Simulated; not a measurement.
Other settings, tried on cis-Ni(NH3)2(tfac)2 (C₁₀H₁₄F₆N₂NiO₄).

```yaml
crystal:
  periodic: [false, false, false]
  atoms:
    - {symbol: Ni, position_ang: [0.869368, 0.022313, 0.879271]}
    - {symbol: N, position_ang: [0.704874, -0.225216, 2.951796]}
    - {symbol: H, position_ang: [0.998510, -1.179246, 3.202152]}
    - {symbol: H, position_ang: [-0.305929, -0.166032, 3.135333]}
    - {symbol: H, position_ang: [1.169997, 0.440044, 3.582409]}
    - {symbol: N, position_ang: [2.930483, 0.405934, 0.755702]}
    - {symbol: H, position_ang: [3.618421, -0.077908, 1.346630]}
    - {symbol: H, position_ang: [3.030703, 1.420560, 0.902979]}
    - {symbol: H, position_ang: [3.184783, 0.224341, -0.224653]}
    - {symbol: O, position_ang: [-1.158914, -0.200022, 0.781379]}
    - {symbol: C, position_ang: [-1.912298, 0.711043, 0.312068]}
    - {symbol: C, position_ang: [-3.260449, 0.265156, -0.212354]}
    - {symbol: C, position_ang: [-1.569876, 2.091798, 0.210498]}
    - {symbol: C, position_ang: [-0.332134, 2.630749, 0.586493]}
    - {symbol: C, position_ang: [-0.129355, 4.154118, 0.472373]}
    - {symbol: F, position_ang: [0.128338, 4.682762, 1.693600]}
    - {symbol: F, position_ang: [-1.200209, 4.807181, -0.033986]}
    - {symbol: F, position_ang: [0.930828, 4.430258, -0.319659]}
    - {symbol: O, position_ang: [0.697977, 2.032900, 1.037214]}
    - {symbol: H, position_ang: [-3.605781, -0.628042, 0.341660]}
    - {symbol: H, position_ang: [-3.127535, -0.028074, -1.275822]}
    - {symbol: H, position_ang: [-4.024342, 1.064628, -0.172270]}
    - {symbol: H, position_ang: [-2.323143, 2.780638, -0.190130]}
    - {symbol: O, position_ang: [1.085753, -1.995748, 0.805943]}
    - {symbol: C, position_ang: [0.697809, -2.697878, -0.180967]}
    - {symbol: C, position_ang: [0.554841, -4.186191, 0.070046]}
    - {symbol: C, position_ang: [0.362482, -2.193044, -1.469935]}
    - {symbol: C, position_ang: [0.438477, -0.839239, -1.835162]}
    - {symbol: C, position_ang: [-0.071940, -0.437196, -3.234010]}
    - {symbol: F, position_ang: [-1.242196, 0.243899, -3.109023]}
    - {symbol: F, position_ang: [-0.306996, -1.493112, -4.049016]}
    - {symbol: F, position_ang: [0.804720, 0.374005, -3.857485]}
    - {symbol: O, position_ang: [0.838269, 0.154212, -1.151797]}
    - {symbol: H, position_ang: [-0.408474, -4.371053, 0.592113]}
    - {symbol: H, position_ang: [1.362068, -4.531561, 0.744717]}
    - {symbol: H, position_ang: [0.560323, -4.782236, -0.861623]}
    - {symbol: H, position_ang: [0.010527, -2.904790, -2.226485]}
basis:
  gaussian: {orbitals: cc-pVTZ-DK, fitting: {mean_field: def2-universal-jkfit}}
magnetization: {spin_polarized: true, initial_magnetization: 2}
hamiltonian: {xc: {name: PBE0}, dispersion: d3bjatm}
scf: {lower_state_search: off}
output: {forces: true}
```

```sh
$ dft run in.yaml --threads 2 --pin off --events-out ev --progress --plain --max-ram 22528MiB --backend cuda --devices 0, --max-vram 18GiB
```

It prints (some lines left out):

```
Functional definition: PBE0
2190 factors; integrals over basis functions are off by at most 9.4e-1 eV
mean field evaluation 1: about -79416.8635 eV, gradient 8.8e1 eV
mean field evaluation 2: about -79358.8895 eV, gradient 1.8e2 eV
mean field evaluation 4: about -79443.5476 eV, gradient 1.4e1 eV
mean field evaluation 8: about -79444.2998 eV, gradient 7.4e-1 eV
mean field evaluation 16: about -79444.2962 eV, gradient 9.3e-3 eV
mean field evaluation 32: about -79444.2962 eV, gradient 2.1e-5 eV
mean field -79444.29623916 eV, -2919.5240375109 hartree, gradient 7.5e-6 eV, S^2 2.005036; 0 other end points of the search recorded, 0 dependent functions left out
reference -79444.29629462 eV, -2919.5240395491 hartree; 102, 100 occupied and 822, 824 virtual orbitals, 2190 factors
Total energy: -79445.34472818 eV, -2919.5625687718 hartree
Relativity: scalar
Atom 0 at     0.869368     0.022313     0.879271 Å, force     0.011848    -0.003492     0.037271 eV/Å
Atom 1 at     0.704874    -0.225216     2.951796 Å, force    -0.145139    -0.165628     0.723799 eV/Å
Atom 2 at     0.998510    -1.179246     3.202152 Å, force    -0.170930     0.625333    -0.158200 eV/Å
Atom 3 at    -0.305929    -0.166032     3.135333 Å, force     0.634025    -0.023209    -0.134067 eV/Å
Atom 4 at     1.169997     0.440044     3.582409 Å, force    -0.295457    -0.433962    -0.427722 eV/Å
Atom 5 at     2.930483     0.405934     0.755702 Å, force     0.707437     0.228908    -0.133971 eV/Å
Atom 6 at     3.618421    -0.077908     1.346630 Å, force    -0.470715     0.314816    -0.382206 eV/Å
Atom 7 at     3.030703     1.420560     0.902979 Å, force    -0.062756    -0.650790    -0.079932 eV/Å
Atom 8 at     3.184783     0.224341    -0.224653 Å, force    -0.180503     0.102460     0.614765 eV/Å
Atom 9 at    -1.158914    -0.200022     0.781379 Å, force    -0.698852     0.945035    -0.407411 eV/Å
Atom 10 at    -1.912298     0.711043     0.312068 Å, force     0.479668    -0.410499     0.228904 eV/Å
Atom 11 at    -3.260449     0.265156    -0.212354 Å, force    -0.139290    -0.057341    -0.065820 eV/Å
Atom 12 at    -1.569876     2.091798     0.210498 Å, force     0.210989     0.217807     0.054853 eV/Å
Atom 13 at    -0.332134     2.630749     0.586493 Å, force     0.092017    -0.658789     0.140550 eV/Å
Atom 14 at    -0.129355     4.154118     0.472373 Å, force     0.071771     0.359727    -0.018106 eV/Å
Atom 15 at     0.128338     4.682762     1.693600 Å, force    -0.162744    -0.262084    -0.746673 eV/Å
Atom 16 at    -1.200209     4.807181    -0.033986 Å, force     0.697356    -0.347281     0.317762 eV/Å
Atom 17 at     0.930828     4.430258    -0.319659 Å, force    -0.658344    -0.105096     0.477375 eV/Å
Atom 18 at     0.697977     2.032900     1.037214 Å, force    -0.947774     0.540386    -0.410025 eV/Å
Atom 19 at    -3.605781    -0.628042     0.341660 Å, force     0.193893     0.474133    -0.260916 eV/Å
Atom 20 at    -3.127535    -0.028074    -1.275822 Å, force    -0.057239     0.154003     0.533123 eV/Å
Atom 21 at    -4.024342     1.064628    -0.172270 Å, force     0.413108    -0.386693    -0.004889 eV/Å
Atom 22 at    -2.323143     2.780638    -0.190130 Å, force     0.418273    -0.406596     0.220971 eV/Å
Atom 23 at     1.085753    -1.995748     0.805943 Å, force    -0.352098    -0.616478    -0.970485 eV/Å
Atom 24 at     0.697809    -2.697878    -0.180967 Å, force     0.144314     0.445610     0.392590 eV/Å
Atom 25 at     0.554841    -4.186191     0.070046 Å, force    -0.019258    -0.185549     0.056590 eV/Å
Atom 26 at     0.362482    -2.193044    -1.469935 Å, force    -0.025421     0.185810    -0.119168 eV/Å
Atom 27 at     0.438477    -0.839239    -1.835162 Å, force     0.209049     0.135643     0.666942 eV/Å
Atom 28 at    -0.071940    -0.437196    -3.234010 Å, force    -0.112998     0.149031    -0.358086 eV/Å
Atom 29 at    -1.242196     0.243899    -3.109023 Å, force     0.732889    -0.441896    -0.145714 eV/Å
Atom 30 at    -0.306996    -1.493112    -4.049016 Å, force     0.127010     0.691223     0.456254 eV/Å
Atom 31 at     0.804720     0.374005    -3.857485 Å, force    -0.560268    -0.507067     0.323867 eV/Å
Atom 32 at     0.838269     0.154212    -1.151797 Å, force    -0.363781    -0.983363    -0.684698 eV/Å
Atom 33 at    -0.408474    -4.371053     0.592113 Å, force     0.472619     0.143089    -0.274009 eV/Å
Atom 34 at     1.362068    -4.531561     0.744717 Å, force    -0.392121     0.205709    -0.363344 eV/Å
Atom 35 at     0.560323    -4.782236    -0.861623 Å, force     0.003892     0.335822     0.454683 eV/Å
Atom 36 at     0.010527    -2.904790    -2.226485 Å, force     0.195528     0.391272     0.445143 eV/Å
Dipole moment:     0.471875    -0.861117     1.048450 e Å
Checks for a lower state left out: stability, starts, cluster_reference, orbital_swaps, neighbouring_geometries, increment
```

Hardware: 2 threads of AMD EPYC 7R13 on a shared host and a share (18 GiB) of an NVIDIA H100 80GB HBM3. Wall time 22 s, peak host memory 1.9 GiB.

DK, ANO-RCC and x2c sets are all-electron and run with scalar relativity unless a key says otherwise.
